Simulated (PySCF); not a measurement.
PySCF input:

```python
from pyscf import gto, scf, dft

mol = gto.M(
    atom='''
    Br    0.42877912    0.09205850    0.55726937
    H    -0.38460798    1.11982315    1.13864595
    O    -1.38649416   -0.34871627   -1.87152684
    H    -1.80168252   -1.23196210   -1.90147051
    H    -0.97347071   -0.11130908   -2.72384759
    H    -0.75555457   -0.20886916   -1.04554114
    ''',
    basis='def2-tzvpd',
    charge=1,
    spin=0,
    verbose=4,
)

mf = dft.RKS(mol, xc='pw6b95').density_fit(auxbasis='def2-universal-jkfit')
mf.grids.level = 3
mf.conv_tol = 1e-9
mf.max_cycle = 100
mf.max_memory = 1500
mf.kernel()
if not mf.converged:
    mf = mf.newton()
    mf.kernel(mf.make_rdm1())
mf.analyze()
```

### Question
What final total energy does it print?

### Answer
-2652.73252 Eh (PW6B95/def2-TZVPD).

It need not be the lowest isomer of its formula.
